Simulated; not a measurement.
Isoelectronic series with 12 electrons, each ion in its NIST ground configuration. Calculated with a radial shooting solver on a logarithmic mesh with Libxc functionals: scalar-relativistic Kohn-Sham, r2SCAN, spin-polarised, spherical densities, finite nucleus; meta-GGA in the generalised Kohn-Sham scheme; Fermi nuclear charge, rms radius of each element as measured or else 0.836 A^(1/3) + 0.57 fm. Total energies (hartree) and orbital eigenvalues (eV):

\begin{tabular}{lrrrrr}
ion & configuration & E (hartree) & 3s & 2p & 2s \\ \hline
Mg & [Ne] 3s2 & -200.37071 & -4.8183 & -48.1298 & -83.0152 \\
Ca8+ & [Ne] 3s2 & -658.33245 & -179.0096 & -502.3172 & -583.1772 \\
Ni16+ & [Ne] 3s2 & -1393.74547 & -554.6309 & -1401.212 & -1537.088 \\
Kr24+ & [Ne] 3s2 & -2413.57222 & -1132.943 & -2745.990 & -2955.129 \\
Ru32+ & [Ne] 3s2 & -3728.13228 & -1920.944 & -4544.387 & -4859.389 \\
Te40+ & [Ne] 3s2 & -5351.41270 & -2928.907 & -6807.201 & -7281.310 \\
Nd48+ & [Ne] 3s2 & -7301.8572 & -4170.843 & -9548.086 & -10263.70 \\
Er56+ & [Ne] 3s2 & -9603.4619 & -5665.443 & -12783.63 & -13864.04 \\
Os64+ & [Ne] 3s2 & -12287.7981 & -7437.730 & -16533.51 & -18160.19 \\
Po72+ & [Ne] 3s2 & -15396.4956 & -9521.374 & -20820.72 & -23258.43 \\
U80+ & [Ne] 3s2 & -18985.0425 & -11962.22 & -25671.87 & -29305.92 \\
Fm88+ & [Ne] 3s2 & -23132.6300 & -14825.99 & -31117.37 & -36518.53 \\
Hs96+ & [Ne] 3s2 & -27949.1455 & -18206.19 & -37192.08 & -45210.52 \\
\end{tabular}

Run times: 13 timed runs behind this took 0.09 to 0.13 s of wall time each (median 0.1 s), on one thread (processor not recorded).
